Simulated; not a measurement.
Gas-phase electronic energies from the program, PBE0-D4/def2-TZVP geometries. CBS: MP2 limit from def2 TZ/QZ plus the TZ coupled-cluster correction, frozen cores. DFT in def2-TZVPP. B3LYP here is the variant with VWN-RPA as its local correlation; programs differ in this. For Ga outer-core shells are correlated without core-valence functions, which leaves a few kJ/mol of doubt a bond. Scalar relativity is left out up to krypton. One conformer a species, not always the lowest.

Reaction (redistribution): `[SiH3][NH][GaH][SiH3]` + `BSC(O)O` → `B[S][GaH][SiH3]` + `OC(O)N[SiH3]`

| level | ΔE (kJ/mol) | difference from CCSD(T)/CBS |
| --- | --- | --- |
| PBE-D4 | -27.9 | 4.9 |
| r2SCAN-D4 | -30.6 | 2.2 |
| B3LYP-D4 | -33.7 | -0.9 |
| ωB97X-V | -38.8 | -6.0 |
| ωB97M-V | -38.6 | -5.8 |
| B2PLYP | -32.8 | 0.0 |
| PBE | -26.8 | 6.0 |
| r2SCAN | -30.3 | 2.5 |
| HF/def2-TZVPP | -54.3 | -21.5 |
| SCS-MP2/def2-TZVPP | -35.7 | -2.9 |
| CCSD/def2-TZVPP | -39.7 | -6.9 |
| CCSD(T)/def2-TZVPP | -35.8 | -3.0 |
| HF/def2-QZVPP | -52.6 | -19.8 |
| SCS-MP2/def2-QZVPP | -33.6 | -0.8 |
| HF/CBS(def2) | -52.4 | -19.6 |
| CCSD/CBS(def2) | -36.7 | -3.9 |
| CCSD(T)/CBS | -32.8 | 0 |

Largest T1 diagnostic among the species: 0.014.

From PBE to PBE0 (25 % exact exchange), in def2-TZVPP and without D4, ΔE moves by −10.5 kJ/mol. In def2-TZVPP, CCSD(T) changes the Hartree–Fock value by +18.5 kJ/mol (the triples alone add +3.9 kJ/mol) and MP2 changes it by +18.9 kJ/mol.

CCSD(T)/CBS has its own doubt, a few kJ/mol and more with outer-core shells, so smaller differences from it don't rank the levels.

Wall-clock times of runs on species here (10 to 12 atoms): PBE-D4/def2-TZVPP single point (4 runs), 2.3 to 5.5 s each on 2 to 4 threads; CCSD(T)/def2-TZVPP single point (4 runs), 13 s to 4.5 min each on 2 to 4 threads, plus one NVIDIA H100 GPU for one of the runs. They ran on AMD EPYC 7R13 or Arm Neoverse V1. The hosts and some GPUs were shared, so the times are rough. The program was a development build.
